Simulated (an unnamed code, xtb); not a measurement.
**C4H2F2S: 4 structures ranked**

4 gas-phase structures of C4H2F2S, from a drawn sample of its isomers (lower ones may exist). Each was relaxed with GFN2-xTB:

A. `Fc1ccsc1F`, a singlet
B. `Fc1ccc(F)s1`, a singlet
C. `Fc1csc(F)c1`, a singlet
D. `Fc1cscc1F`, a singlet

Task: Estimate their order in r2SCAN-D4/def2-SVP energy at these geometries, lowest first.

Result: Calculated order at r2SCAN-D4/def2-SVP: D (0.0), C (0.5), A (4.5), B (4.5) kcal/mol. Less than 1 kcal/mol parts D and C; A and B, so the order within those pairs means little.

Energies above the lowest of each column, in kcal/mol; the last columns are at B3LYP-D3(BJ)/def2-SVP geometries:

```tsv
structure	GFN2-xTB	HF/STO-3G	r2SCAN-D4/def2-SVP	B3LYP-D3(BJ)/def2-SVP	CCSD(T)/def2-SVP + ΔMP2/def2-TZVPP
D	0.8	2.4	0.0	0.0	0.0
C	0.0	0.0	0.5	0.7	1.3
A	3.2	2.8	4.5	4.4	4.6
B	2.1	0.1	4.5	4.5	5.5
```

CCSD(T)/def2-SVP + ΔMP2/def2-TZVPP puts D lowest; GFN2-xTB picks C, HF/STO-3G picks C. ΔMP2 is the change of the MP2 energy from the smaller to the larger basis.

Over these structures GFN2-xTB departs from r2SCAN-D4/def2-SVP by 1.0 kcal/mol on average once a common shift is removed. The r2SCAN-D4/def2-SVP energy: about 5.1 s on a shared host (unnamed code).

Hardware for the timed runs behind this: 2 threads of AMD EPYC (Zen 3). The machines were shared, and the unnamed code was a development build.
